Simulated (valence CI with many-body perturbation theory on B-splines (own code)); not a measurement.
# Which ion has this spectrum?

A relativistic CI+MBPT calculation for an atom or ion with 41 electrons gives these levels (cm⁻¹):

```
   J  Parity        E     g
 5/2    even        0  1.22
 5/2    even   759575  1.31
 7/2    even   815393  1.17
 3/2    even   825049  1.11
11/2    even   826429  1.09
 9/2    even   852818  1.13
 5/2    even   872935  1.12
 7/2    even   892051  1.05
 1/2    even   897976  1.69
 3/2    even   988720  0.81
 5/2    even  1567561  1.35
 7/2    even  1614674  1.21
11/2    even  1620505  1.09
 9/2    even  1628334  1.14
```

The energies are calculated, and their last digits are not significant.

Problem. Which is it?
A. Rf63+
B. Sg65+
C. Lr62+
D. Md60+

Solution. C. Lr62+, ground level (4d3/2^4 4d5/2) J=5/2.

The run behind this needed 4 min (wall time) on one thread of Intel Xeon at 2.3 GHz. The host was shared, so the time is rough.
